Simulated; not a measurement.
Values are calculated unless marked as measured or tabulated.
Ionisation of Lr2+, [Rn] 5f14 7s1, to Lr3+, [Rn] 5f14, under several functionals. Dirac Kohn-Sham, spin-unpolarised, spherical densities, point nucleus; a radial shooting solver on a logarithmic mesh with Libxc functionals.

\begin{tabular}{lrrrrrr}
functional & E(Lr2+) (hartree) & Exc (hartree) & IE (eV) & -e(HOMO) (eV) & <r> HOMO (bohr) & IE error (eV) \\ \hline
LDA (Slater exchange, Perdew-Wang correlation) & -37766.3649 & -576.4436 & 22.177 & 18.634 & 2.963 & +0.377 \\
AM05 & -37767.5353 & -577.6336 & 21.732 & 18.213 & 2.979 & -0.068 \\
PBE & -37784.7831 & -595.0288 & 21.884 & 18.259 & 2.991 & +0.084 \\
OLYP & -37796.2708 & -606.8311 & 21.736 & 17.846 & 3.029 & -0.064 \\
HCTH/407 & -37802.6082 & -613.3820 & 21.984 & 18.205 & 3.026 & +0.184 \\
\end{tabular}

NIST Atomic Spectra Database: 21.80 eV (theoretical). Closest: OLYP. The Delta-SCF values span 0.44 eV, the total energies 36.24 hartree. The highest occupied level is 7s1/2. Spin polarisation and multiplet splitting are left out, so open shells lie too high by an amount that depends on their filling.

Beside tabulated values, note that spin-unpolarised runs miss the spin-polarisation part of the exchange energy of open shells.

Timing: 10 timed runs behind this needed 0.23 to 0.25 s of wall time each (median 0.24 s), on one thread (processor not recorded).
